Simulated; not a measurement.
Input (HF/def2-TZVP):

Input:
```yaml
crystal:
  periodic: [false, false, false]
  atoms:
    - {symbol: C, position_ang: [2.76369132, 0.31474672, 0.69280404]}
    - {symbol: C, position_ang: [1.48885845, 0.70152312, -0.05026561]}
    - {symbol: C, position_ang: [0.52080312, -0.47652226, -0.22223815]}
    - {symbol: C, position_ang: [-0.70146998, -0.10809803, -1.00612560]}
    - {symbol: C, position_ang: [-1.96146057, -0.06227150, -0.57848460]}
    - {symbol: C, position_ang: [-2.47418223, -0.38637167, 0.79058562]}
    - {symbol: H, position_ang: [3.43445351, 1.16838449, 0.80581594]}
    - {symbol: H, position_ang: [2.53636209, -0.06449988, 1.69215530]}
    - {symbol: H, position_ang: [3.30758233, -0.46855399, 0.15914055]}
    - {symbol: H, position_ang: [0.97436493, 1.50558151, 0.48348868]}
    - {symbol: H, position_ang: [1.74289486, 1.10405986, -1.03576104]}
    - {symbol: H, position_ang: [0.25426696, -0.86802930, 0.76134017]}
    - {symbol: H, position_ang: [1.04813169, -1.28545441, -0.74175690]}
    - {symbol: H, position_ang: [-0.51378121, 0.17249191, -2.03959907]}
    - {symbol: H, position_ang: [-2.72100132, 0.24381681, -1.29259016]}
    - {symbol: H, position_ang: [-1.68289798, -0.67084657, 1.48221111]}
    - {symbol: H, position_ang: [-3.00106632, 0.47189529, 1.21778749]}
    - {symbol: H, position_ang: [-3.19675028, -1.20688393, 0.75011351]}
basis:
  gaussian:
    orbitals: def2-TZVP
hamiltonian:
  xc: {name: HF}
relax: {f_tol: 0.003, max_steps: 100}
```

End of the output:

```
reference -6374.63700533 eV, -234.2635890617 hartree; 24, 24 occupied and 234, 234 virtual orbitals, 1926 factors
relax step  12: F+E_penalty+E_count = -6374.63700533 eV  Δ(F+E_penalty+E_count) = -6.340e-6 eV  max|allowed force component| = 2.434e-3 eV/Å  Δτ_max = 0.0037 Å  (30 SCF iters, accepted)
integrals: 0.21 GiB planned
1926 factors; their error is unknown
1.59 GiB of device memory are held for the factors and their scratch space
mean field: 1.12 GiB planned
mean field evaluation 96: about -6374.6370 eV, gradient 8.8e-2 eV
mean field -6374.63700533 eV, -234.2635890617 hartree, gradient 1.4e-5 eV, S^2 0.000000; 1 other end points of the search recorded, 0 dependent functions left out
the calculation of the forces begins
reference -6374.63700533 eV, -234.2635890617 hartree; 24, 24 occupied and 234, 234 virtual orbitals, 1926 factors
Total energy: -6374.63700533 eV, -234.2635890617 hartree
Atom 0 at     2.796167     0.310536     0.670213 Å, force    -0.000096    -0.000021    -0.000045 eV/Å
Atom 1 at     1.518023     0.705096    -0.061121 Å, force     0.002434     0.000485     0.000810 eV/Å
Atom 2 at     0.520370    -0.450013    -0.181923 Å, force    -0.000500    -0.000530    -0.000240 eV/Å
Atom 3 at    -0.706379    -0.073858    -0.964673 Å, force    -0.002047    -0.000098     0.000301 eV/Å
Atom 4 at    -1.964172    -0.060207    -0.567626 Å, force     0.002096     0.000714    -0.000256 eV/Å
Atom 5 at    -2.522832    -0.422724     0.778069 Å, force    -0.000525    -0.000382     0.000147 eV/Å
Atom 6 at     3.480318     1.148942     0.742793 Å, force     0.000453    -0.000289     0.000237 eV/Å
Atom 7 at     2.581768    -0.029521     1.678690 Å, force    -0.000179     0.000423     0.000181 eV/Å
Atom 8 at     3.311085    -0.493573     0.153659 Å, force    -0.000093     0.000107    -0.000149 eV/Å
Atom 9 at     1.041357     1.532909     0.455859 Å, force    -0.000988    -0.000274     0.000098 eV/Å
Atom 10 at     1.767379     1.068546    -1.054653 Å, force    -0.000338     0.000095    -0.000308 eV/Å
Atom 11 at     0.259606    -0.804290     0.807503 Å, force     0.000030     0.000778    -0.000351 eV/Å
Atom 12 at     1.010230    -1.280972    -0.686275 Å, force    -0.000669    -0.000060    -0.000178 eV/Å
Atom 13 at    -0.512326     0.227646    -1.982185 Å, force    -0.000122    -0.000723    -0.000077 eV/Å
Atom 14 at    -2.702604     0.247396    -1.290337 Å, force    -0.000003     0.000781     0.000135 eV/Å
Atom 15 at    -1.761862    -0.708770     1.489766 Å, force    -0.000791    -0.002050    -0.000839 eV/Å
Atom 16 at    -3.073690     0.415247     1.194913 Å, force    -0.000855     0.000898    -0.001364 eV/Å
Atom 17 at    -3.223638    -1.247421     0.685949 Å, force     0.002194     0.000146     0.001898 eV/Å
Dipole moment:     0.010906    -0.000957     0.043249 e Å
```
